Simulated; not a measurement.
Q: Valence configurations of Pa (all share [Rn]). All-electron calculation, scalar-relativistic Kohn-Sham, PBEsol, spin-unpolarised, spherical densities, finite nucleus; Fermi nuclear charge, rms radius 5.6995 fm. Program: a radial shooting solver on a logarithmic mesh with Libxc functionals. Order these by energy: 5f1 6d2 7s2; 5f2 7s2 7p1; 5f2 6d1 7s2; 5f2 6d1 7p2; 5f2 6d1 7s1 7p1; 5f2 6d1 7s1.5 7p0.5; 5f2.5 6d0.5 7s2; 5f2 6d1.5 7s1.5; 5f2 6d2 7s1.

A: From the lowest, in eV above it: 5f2 6d1 7s2 0.000; 5f2.5 6d0.5 7s2 0.202; 5f2 6d1.5 7s1.5 0.915; 5f1 6d2 7s2 1.032; 5f2 6d1 7s1.5 7p0.5 1.541; 5f2 7s2 7p1 1.635; 5f2 6d2 7s1 1.863; 5f2 6d1 7s1 7p1 3.123; 5f2 6d1 7p2 6.403. NIST lists [Rn] 5f2 6d1 7s2 as the ground configuration; this level of theory agrees among the configurations tried. The energies are those of spherical spin-averaged densities, not of single terms. No valid solution was reached for [Rn] 5f4 6d1.

Run times: 10 timed runs behind this (1 unconverged or failed) lasted 0.23 to 2 s of wall time each (median 0.24 s), on one thread of Arm Neoverse N1. The hosts were shared with other jobs, which can slow a run.
